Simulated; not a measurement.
Task: Coulomb parameter of the 5f shell of the protactinium ion Pa3+ in the model configuration [Rn] 5f1 7s1, as a second difference U = [E(n + 0.5) + E(n - 0.5) - 2 E(n)] / (0.5)^2 with all orbitals relaxed. "Bare": the charge of the atom changes with n. "Screened": the 7s shell takes up the change at fixed total charge, which measures U(5f,5f) + U(7s,7s) - 2 U(5f,7s). Calculated with a radial shooting solver on a logarithmic mesh with Libxc functionals: scalar-relativistic Kohn-Sham, PBEsol, spin-unpolarised, spherical densities, finite nucleus; Fermi nuclear charge, rms radius 5.6995 fm. Estimate both.

Result: U(bare) = 13.677 eV, U(screened by 7s) = 3.480 eV, against the Slater integral F0(5f,5f) = 17.607 eV with frozen orbitals.

Run times: 5 timed runs behind this needed 0.16 to 0.17 s of wall time each (median 0.17 s), on one thread (processor not recorded).
